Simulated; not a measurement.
Match the barriers

Saddle point of CH₃BF₂O, closed shell (CH₃BF₂O ([CH3][O][B]([F])[F]) → BHF₂ ([F][BH][F]) + CH₂O ([CH2][O]) (still joined by a long B–O bond); bonds formed: B1–H4; bonds broken: C3–H4; bonds weakened to dative contacts: B1–O2), PBE0-D4/def2-TZVP structure:

```tsv
atom	x (Å)	y (Å)	z (Å)
B1	-0.6583	0.0123	0.7024
O2	0.7282	-1.0009	0.0920
C3	0.7689	-0.0920	-0.7522
H4	-0.6173	0.9269	-0.1518
F5	-0.2478	0.3878	1.9142
F6	-1.7069	-0.8008	0.5713
H7	1.4550	0.7633	-0.6427
H8	0.2780	-0.1968	-1.7332
```

Computed with an electronic-structure code (basis: def2-TZVPP, with def2-QZVPP for the basis limit); correlated methods freeze the cores. Extrapolation: Hartree–Fock as exp(−7.88 √X), correlation as X^−2.97. Four methods, as single points on the PBE0-D4 structures, gave these electronic barriers from the start structure: 68.43, 73.22, 78.09, 80.78 kcal/mol.

Problem. The methods were, in alphabetical order, BHLYP-D4, HF, PBE-D4, PBE0-D4. Which gave which? (Judge from chemistry; the calculation decides.)

Solution. Computed: PBE-D4 68.43; PBE0-D4 73.22; BHLYP-D4 78.09; HF 80.78 kcal/mol. For comparison, CCSD(T) at an estimated basis limit (MP2 extrapolated from triple and quadruple zeta, plus CCSD(T) − MP2 in triple zeta) gives 75.65 kcal/mol.

The T1 diagnostic stays at or below 0.016.

Labels in which every atom is bracketed show which atoms are joined, not bond orders.

For scale, one of the runs: CCSD(T)/def2-TZVPP, 197 basis functions (an equivalent command: `dft run in.yaml --threads 4`). Time: 61 s of wall clock on 4 CPU threads; the host was shared. Peak host memory: 2.6 GiB.
